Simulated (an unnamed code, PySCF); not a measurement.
Species: NO₂ (charge 0, doublet). 
Structure (B3LYP-D3(BJ)/def2-TZVP (unnamed code) minimum search):
```
N
O 1 1.1906
O 1 1.1906 2 134.41
```
Charge 0, spin multiplicity 2.

Property: vertical ionisation energy (to the singlet state of charge +1; each state is the SCF solution reached for its spin; for the singlet the Hartree-Fock reference is unstable and T1 is 0.027), in eV. Correlated levels leave the core frozen unless marked. Open shells are spin-unrestricted. Spin-orbit coupling is left out. Non-relativistic. Basis-set limits of correlation are two-point, X^-3; Hartree-Fock from the larger set. The bracket is a focal-point correction in the basis named.

RI-MP2/CBS(aug-cc-pVTZ,aug-cc-pVQZ)+[CCSD(T)-MP2]/aug-cc-pVTZ (unnamed code) gives 11.18 eV.

**Question.** Another calculation gave 11.10 eV. Which level was it?
A) B3LYP/def2-TZVPD (unnamed code)
B) SVWN5/def2-TZVPD (unnamed code)
C) M06-2X/def2-TZVPD (PySCF)
D) B2PLYP/def2-TZVPD (unnamed code)

**Answer.** D, B2PLYP/def2-TZVPD (unnamed code). The others give 11.66 (B3LYP), 11.82 (M06-2X), 11.27 (SVWN5) eV.
